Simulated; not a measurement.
## Abstraction of H: C2H9NSi + C2H5OSi → C2H8NSi + C2H6OSi

Species: C2H9NSi `CC[SiH2]N`, singlet; C2H5OSi `C=C[SiH2][O]`, doublet; C2H8NSi `CC[SiH]N`, doublet; C2H6OSi `C=C[SiH2]O`, singlet. A radical takes H: the energy is the difference in strength between the Si–H bond broken and the O–H bond made.

Shapes, held fixed at every level: PBE0-D4/def2-TZVP. Flexible molecules stand in one conformer, not always the lowest. Programs: an electronic-structure code. The zero-point and thermal change to 298 K, harmonic and unscaled (PBE0-D4/def2-TZVP), is +9.1 kJ/mol.

```tsv
level	kind	ΔH(298 K) (kJ/mol)	less CCSD(T)/CBS estimate
r2SCAN-D4/def2-TZVPP	meta-GGA	-105.9	+8.3
B3LYP-D4/def2-TZVPP	global hybrid	-101.5	+12.7
PBE0-D4/def2-TZVPP	global hybrid	-110.4	+3.8
MP2/def2-SVP	perturbation theory	-130.3	-16.1
CCSD(T)/def2-SVP	coupled cluster or CI	-101.2	+13.0
CCSD(T)/def2-TZVPP	coupled cluster or CI	-107.6	+6.6
CCSD(T)/CBS estimate	coupled cluster or CI	-114.2	0.0
```

The highest level, CCSD(T)/CBS estimate, gives ΔH(298 K) = -114.2 kJ/mol; the levels span -130.3 to -101.2. The column of differences is taken from that level and isn't an error. No measured value is set beside it here. Open shells run unrestricted unless RO is named. The CBS estimate extrapolates MP2 from def2-TZVPP and def2-QZVPP and adds CCSD(T) − MP2 in the triple-zeta set, cores frozen.

Cost: 24 of the runs behind this (inputs of 9 to 13 atoms) needed 2.7 s to 10 min of wall time each (median 8.5 s), on 2 to 4 threads of Arm Neoverse V1 or Intel Xeon Platinum 8488C (where recorded). Some hosts were shared with other jobs. The program was a development build.
